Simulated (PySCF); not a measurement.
Cost against size for one kind of job: GIAO PBE0/pcSseg-1 NMR shielding, non-relativistic, gas phase in PySCF 2.14.0, density-fitted response routines; work: shieldings, charges and field gradients. Hardware: an Arm Neoverse V1 with one thread, no GPU, on a shared host. Other jobs ran on the host; a repeat could differ by tens of per cent or more.

```json
{"species (SMILES)": "BB(C)C", "atoms": "12", "electrons": "30", "basis functions": "108", "SCF cycles": "11", "wall time": "6.2 s"}
{"species (SMILES)": "N[SiH2]S[SiH3]", "atoms": "11", "electrons": "58", "basis functions": "124", "SCF cycles": "12", "wall time": "10 s"}
{"species (SMILES)": "CC1=C[C@@H]1C", "atoms": "13", "electrons": "38", "basis functions": "125", "SCF cycles": "13", "wall time": "9.8 s"}
{"species (SMILES)": "C#CC(C)C", "atoms": "13", "electrons": "38", "basis functions": "125", "SCF cycles": "14", "wall time": "?"}
{"species (SMILES)": "CC(C)(C)[NH][GeH3]", "atoms": "19", "electrons": "76", "basis functions": "191", "SCF cycles": "11", "wall time": "36 s"}
```

Question: Estimate the withheld figures.

Answer: `C#CC(C)C`: 10 s.

Question: Which species took longest, and how many times the shortest run?

Answer: `CC(C)(C)[NH][GeH3]`, at 36 s: about 5.8 times the shortest (6.2 s).
